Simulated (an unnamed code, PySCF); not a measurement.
Gas-phase reaction (SMILES): FC(F)(F)C(Cl)Cl -> F atom + F[C](F)C(Cl)Cl; the C-F bond at the site shown breaks (other sites are not compared here).

Geometries: B3LYP-D3(BJ)/def2-TZVP minima from the unnamed code, one conformer each, not searched for the lowest. Cores are frozen in the correlated levels unless marked. Open shells are spin-unrestricted. Spin-orbit coupling is left out. Non-relativistic. Basis-set limits of correlation are two-point, X^-3; Hartree-Fock from the larger set. The bracket is a focal-point correction in the basis named. Thermal terms are rigid-rotor harmonic-oscillator values from B3LYP-D3(BJ) frequencies (PySCF) at 298.15 K and 1 atm. 1 Eh = 627.5095 kcal/mol. Atoms have translation alone.

```json
[
 {"species": "FC(F)(F)C(Cl)Cl", "E, RI-MP2/CBS(cc-pV(T+d)Z,cc-pV(Q+d)Z)+[CCSD(T)-MP2]/cc-pV(T+d)Z (unnamed code) (Eh)": "-1295.61706", "E, wB97X-V/def2-TZVPD (unnamed code) (Eh)": "-1296.68809", "H - E (Eh)": "0.04164"},
 {"species": "F atom", "E, RI-MP2/CBS(cc-pV(T+d)Z,cc-pV(Q+d)Z)+[CCSD(T)-MP2]/cc-pV(T+d)Z (unnamed code) (Eh)": "-99.66587", "E, wB97X-V/def2-TZVPD (unnamed code) (Eh)": "-99.73522", "H - E (Eh)": "0.00236"},
 {"species": "F[C](F)C(Cl)Cl", "E, RI-MP2/CBS(cc-pV(T+d)Z,cc-pV(Q+d)Z)+[CCSD(T)-MP2]/cc-pV(T+d)Z (unnamed code) (Eh)": "-1195.74709", "E, wB97X-V/def2-TZVPD (unnamed code) (Eh)": "-1196.75264", "H - E (Eh)": "0.03629"}
]
```

Problem. Work out ΔE and ΔH at 298.15 K at the first level, then ΔH at the second.

Solution. 
1. ΔE = [(-99.66587) + (-1195.74709)] - [(-1295.61706)] = 0.20410 Eh = 128.1 kcal/mol at RI-MP2/CBS(cc-pV(T+d)Z,cc-pV(Q+d)Z)+[CCSD(T)-MP2]/cc-pV(T+d)Z.
2. The terms H - E add up to -0.00299 Eh, so ΔH = (0.20410 + (-0.00299))×627.5095 = 126.2 kcal/mol.
3. At wB97X-V/def2-TZVPD the same steps give ΔE = 125.6 and ΔH = 123.8 kcal/mol, a shift of -2.4 from the first level.
4. These values are not checked against measurement here, since the tables used lack a sound gas-phase enthalpy of formation for at least one species.
